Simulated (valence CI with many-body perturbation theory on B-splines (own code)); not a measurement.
# Which ion has this spectrum?

A relativistic CI+MBPT calculation for an atom or ion with 50 electrons gives these levels (cm⁻¹):

```csv
J,Parity,E,g
4,even,0,0.78
2,even,53231,0.85
0,even,169537,
5,even,199211,0.94
4,even,229844,0.94
1,even,242955,0.27
6,even,247482,0.96
7,even,255198,0.98
3,even,257659,0.94
8,even,260305,0.99
2,even,261388,0.78
3,even,268542,1.07
2,even,281546,1.29
5,even,302017,1.04
```

The energies are calculated, and their last digits are not significant.

(1) Which is it?
A. Db55+
B. Rf54+
C. No52+
D. Lr53+

Results:

(1) B. Rf54+, ground level (4f5/2^4) J=4.

The run behind this took 2.3 min of wall time on one thread of Intel Xeon at 2.3 GHz. The host was shared with other jobs, which can slow a run.
